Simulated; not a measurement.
Ionisation ladder of polonium, from Po22+ to Po43+. Each ion is in the ground configuration listed by NIST, and IE = E(next ion) - E(this ion). Calculated with a radial shooting solver on a logarithmic mesh with Libxc functionals: scalar-relativistic Kohn-Sham, SCAN, spin-polarised, spherical densities, finite nucleus; open shells are filled with parallel spins first (spin-orbit coupling, left out, can overturn this in heavy ions); meta-GGA in the generalised Kohn-Sham scheme; Fermi nuclear charge, rms radius 5.5628 fm.

| species | configuration | IE, Delta-SCF (eV) | -e(HOMO) (eV) | HOMO | IE, NIST (eV) | kind | error (eV) |
|---|---|---|---|---|---|---|---|
| Po22+ | [Kr] 4d10 4f14 5s2 | 657.69 | 644.82 | 5s | 670 | theory | -12.3 |
| Po23+ | [Kr] 4d10 4f14 5s1 | 689.76 | 676.77 | 5s up | 700 | theory | -10.2 |
| Po24+ | [Kr] 4d10 4f14 | 786.86 | 761.99 | 4f | 740 | theory | +46.9 |
| Po25+ | [Kr] 4d10 4f13 | 837.63 | 812.25 | 4f down | 800 | theory | +37.6 |
| Po26+ | [Kr] 4d10 4f12 | 889.42 | 863.55 | 4f down | 870 | theory | +19.4 |
| Po27+ | [Kr] 4d10 4f11 | 942.21 | 915.86 | 4f down | 930 | theory | +12.2 |
| Po28+ | [Kr] 4d10 4f10 | 995.95 | 969.15 | 4f down | 990 | theory | +5.9 |
| Po29+ | [Kr] 4d10 4f9 | 1050.6 | 1023.4 | 4f down | 1060 | theory | -9.4 |
| Po30+ | [Kr] 4d10 4f8 | 1106.1 | 1078.5 | 4f down | 1120 | theory | -13.9 |
| Po31+ | [Kr] 4d10 4f7 | 1182.0 | 1153.1 | 4f up | 1180 | theory | +2.0 |
| Po32+ | [Kr] 4d10 4f6 | 1240.8 | 1211.5 | 4f up | 1250 | theory | -9.2 |
| Po33+ | [Kr] 4d10 4f5 | 1300.6 | 1270.9 | 4f up | 1320 | theory | -19.4 |
| Po34+ | [Kr] 4d10 4f4 | 1361.3 | 1331.2 | 4f up | 1380 | theory | -18.7 |
| Po35+ | [Kr] 4d10 4f3 | 1422.9 | 1392.3 | 4f up | 1440 | theory | -17.1 |
| Po36+ | [Kr] 4d10 4f2 | 1485.2 | 1454.3 | 4f up | 1510 | theory | -24.8 |
| Po37+ | [Kr] 4d10 4f1 | 1548.4 | 1517.1 | 4f up | 1570 | theory | -21.6 |
| Po38+ | [Kr] 4d10 | 1881.7 | 1853.1 | 4d | 1865 | theory | +16.7 |
| Po39+ | [Kr] 4d9 | 1941.8 | 1913.0 | 4d down | 1923 | theory | +18.8 |
| Po40+ | [Kr] 4d8 | 2002.1 | 1973.3 | 4d down | 1986 | theory | +16.1 |
| Po41+ | [Kr] 4d7 | 2062.7 | 2033.7 | 4d down | 2052 | theory | +10.7 |
| Po42+ | [Kr] 4d6 | 2123.4 | 2094.4 | 4d down | 2115 | theory | +8.4 |
| Po43+ | [Kr] 4d5 | 2206.3 | 2176.2 | 4d up | 2177 | theory | +29.3 |

Reference values: NIST Atomic Spectra Database (exp. = measured, semi-emp. = semi-empirical, theory = theoretical value adopted there). The ionisation energy per charge of the ion left behind rises most, in proportion, at Po38+ ([Kr] 4d10), from 40.748 to 48.249 eV. Open shells are spherical and high-spin; term and fine-structure splittings are not resolved. Spin-orbit splitting is averaged out at the scalar-relativistic level.

Timing: 23 timed runs behind this took 0.17 to 0.21 s of wall time each (median 0.19 s), on one thread (processor not recorded).
